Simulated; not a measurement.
Clusters of 5 atoms, binary: PBE-D4/def2-TZVPD single points on relaxed structures, gas phase. Each cluster is the lowest isomer that a short search found in that spin, judged at the geometry's level, and lower ones may exist. Core potentials for Sn, Te, no spin–orbit coupling. HOMO and LUMO are taken over both spins. Binding counts from free atoms in the multiplicity of their measured ground term, without zero-point energy. Singlets are spin-restricted. The spins of the ions were chosen, not always searched. A dash marks a value that wasn't run or was left out as unsound. The structures are stationary points that may keep the symmetry of their start. Remarks come from the PBE and PBE0 runs and from stability tests at other levels; not every state was tested. A HOMO above zero means that the electron is unbound at that level and held by the basis, or that self-interaction error raises the level; the energy of removing that electron tells which. HOMO above LUMO (over both spins in singlets and doublets, within one spin in higher multiplets; at PBE or PBE0), or a gap under 0.15 eV within one spin, warns that the state may not be the lowest or that an electron is smeared out.

```
species  atoms    state             geometry  HOMO (eV)  LUMO (eV)  gap (eV)  vertical EA (eV)  binding per atom (eV)  lowest of the spins relaxed  point group (within 0.1 Å)                                                                                  remarks
 Sn4Ge⁻      5  doublet  r2SCAN-D4/def2-SVPD      -0.90      -0.33      0.57                 –                      –  doublet, of doublet/quartet                         C2v                                                                                        –
  GeTe4      5  singlet      PBE-D4/def2-SVP      -4.77      -3.73      1.04              1.73                   2.50                            –                           –  HOMO above zero (-1 doublet), gap within one spin near zero at PBE or PBE0 (-1 doublet)
 Si2Ge3      5  singlet      PBE-D4/def2-SVP      -5.12      -3.81      1.31              1.73                   3.13                            –                          C2                                                             HOMO above zero (-1 doublet)
  SiSn4      5  singlet      PBE-D4/def2-SVP      -5.11      -3.27      1.84              1.32                   2.79                            –                         C3v  HOMO above zero (-1 doublet), gap within one spin near zero at PBE or PBE0 (-1 doublet)
 Ge3Te2      5  singlet      PBE-D4/def2-SVP      -5.48      -3.30      2.18              1.24                   3.02                            –                         C2v                                                             HOMO above zero (-1 doublet)
  Ge3C2      5  singlet      PBE-D4/def2-SVP      -4.60      -3.58      1.03              1.30                   4.16                            –                          Cs           HOMO above zero (-1 doublet), spin-contaminated (⟨S²⟩ up to 0.84) (-1 doublet)
   B2C3      5  singlet   r2SCAN-D4/def2-SVP      -6.15      -4.77      1.38              1.89                   5.06                            –                         C2v                                    restricted SCF unstable, HOMO above zero (-1 doublet)
   Si4C      5  singlet    B3LYP-D4/def2-SVP      -5.49      -3.67      1.82              1.51                   3.93                            –                          C2                                                             HOMO above zero (-1 doublet)
 Si4Ge⁻      5  doublet   B3LYP-D4/def2-SVPD      -0.71          –         –                 –                      –                            –                         C3v                                                                                        –
```

The gap (eV) runs from 0.57 (Sn4Ge⁻) to 2.18 (Ge3Te2). The vertical EA (eV) runs from 1.24 (Ge3Te2) to 1.89 (B2C3).

Timing: 36 of the runs behind this (inputs of 5 atoms) took 2 s to 10 min of wall time each (median 10 s), on 2 to 4 threads of various Arm Neoverse and Intel Xeon processors. Among them: PBE-D4/def2-TZVPD single point (18 runs), 2 s to 2.2 min each on 2 to 4 threads; r2SCAN-D4/def2-SVP relaxation, 8.5 s on 2 threads; B3LYP-D4/def2-SVP relaxation, 11 s on 4 threads; PBE-D4/def2-SVP relaxation (5 runs), 5.5 to 47 s each on 4 threads; B3LYP-D4/def2-SVPD relaxation, 15 s on 4 threads; r2SCAN-D4/def2-SVPD relaxation, 10 min on 4 threads. Launch command of the longest: `dft run in.yaml --threads 4 --pin off --events-out ev --progress --plain --max-ram 4787MiB`. The times give a sense of scale, and aren't a controlled comparison. The hosts were shared, and the program was a development build.
